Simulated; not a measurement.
Cf+, configuration [Rn] 5f10 7s1. Calculated with a radial shooting solver on a logarithmic mesh with Libxc functionals: scalar-relativistic Kohn-Sham, r2SCAN, spin-polarised, spherical densities, finite nucleus; open shells are filled with parallel spins first (spin-orbit coupling, left out, can overturn this in heavy ions); meta-GGA in the generalised Kohn-Sham scheme; Fermi nuclear charge, rms radius 5.84 fm (estimated from 0.836 A^(1/3) + 0.57 fm).

Normalised radial functions P(r) = r R(r), r in bohr:

r	6s down	5f up	5f down
0.001571	0.1045	0.0000	0.0000
0.002538	0.1280	0.0000	0.0000
0.004102	0.1419	0.0000	0.0000
0.006576	0.1282	0.0000	0.0000
0.01063	0.0615	0.0002	0.0002
0.01718	-0.0685	0.0013	0.0013
0.02776	-0.1970	0.0068	0.0067
0.04486	-0.1411	0.0302	0.0298
0.07249	0.1744	0.1110	0.1093
0.1172	0.2327	0.3010	0.2964
0.1893	-0.3141	0.5069	0.4987
0.306	-0.0974	0.3189	0.3130
0.4945	0.5826	-0.4373	-0.4318
0.7991	-0.4259	-0.9844	-0.9660
1.281	-1.0362	-0.7961	-0.7902
2.07	-0.4238	-0.3711	-0.3891
3.346	-0.0437	-0.1100	-0.1289
5.407	-0.0007	-0.0189	-0.0268
8.738	0.0000	-0.0011	-0.0022

6s down: eigenvalue -62.515 eV, 5 radial nodes at r = 0.0137, 0.0571, 0.147, 0.322, 0.690 bohr, <r> = 1.32 bohr, 90 % of the charge inside 1.88 bohr. 5f up: eigenvalue -11.901 eV, 1 radial node at r = 0.385 bohr, <r> = 1.17 bohr, 90 % of the charge inside 1.90 bohr. 5f down: eigenvalue -8.799 eV, 1 radial node at r = 0.385 bohr, <r> = 1.21 bohr, 90 % of the charge inside 1.99 bohr.

Timing: the run behind this took 0.34 s of wall time on one thread of Arm Neoverse V2. The host was shared with other jobs.
